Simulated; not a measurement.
Two structures of C$_{2}$H$_{4}$BrF, closed shell, reached by relaxing down either side of one saddle point (PBE0-D4/def2-TZVP). Energies are electronic, without zero-point energy. Basis: def2-TZVPP and def2-QZVPP; cores frozen in the correlated methods. Filled d shells of the heavier atoms are correlated. The def2 sets are not built for correlating such inner shells, so the correlated values are less sure here. Extrapolation: Hartree–Fock as exp(−7.88 √X), correlation as X^−2.97. First:

Br1  (0.259, -1.804, -1.278)
C2  (-0.429, -0.133, -0.571)
H3  (-0.325, 0.605, -1.364)
H4  (-1.484, -0.297, -0.356)
C5  (0.293, 0.298, 0.671)
F6  (1.594, 0.642, 0.390)
H7  (-0.208, 1.183, 1.083)
H8  (0.300, -0.494, 1.424)
(Å)

Second:

```
8
angstrom
Br 0.4776 -2.9722 -0.2050
C -0.4936 0.6164 -0.5109
H -0.0196 0.7178 -1.4790
H -1.5374 0.3389 -0.4601
C 0.1643 0.8578 0.6083
F 1.4453 1.2177 0.6153
H -0.2475 0.7871 1.6095
H 0.2110 -1.5635 -0.1783
```

Task: Which bonds change from the first to the second?

Result: C₂H₄BrF (FCCBr) → C₂H₃F (C=CF) + HBr; bonds formed: Br1–H8; bonds broken: Br1–C2, C5–H8.

Task: Give the saddle point's structure and its height above each. (To be estimated.)

Result: Computed: 277.0 kJ/mol above the first and 202.8 kJ/mol above the second (CCSD(T) at an estimated basis limit (MP2 extrapolated from triple and quadruple zeta, plus CCSD(T) − MP2 in triple zeta)).
```csv
atom,x (Å),y (Å),z (Å)
Br1,0.1428,-2.3244,-0.6189
C2,-0.4486,0.3037,-0.5620
H3,0.0235,0.4343,-1.5270
H4,-1.4851,0.0002,-0.5287
C5,0.2391,0.5300,0.6196
F6,1.4646,1.0820,0.5560
H7,-0.2745,0.7153,1.5590
H8,0.3384,-0.7411,0.5019
```

The T1 diagnostic stays at or below 0.023.

For scale, one of the runs: CCSD(T)/def2-TZVPP, 197 basis functions, launched by `dft run in.yaml --threads 4 --pin off --events-out ev --progress --plain --max-ram 9574MiB`. Hardware: 4 CPU threads of an Arm Neoverse V1, shared host. Wall time 94 s; peak host memory 2.6 GiB.
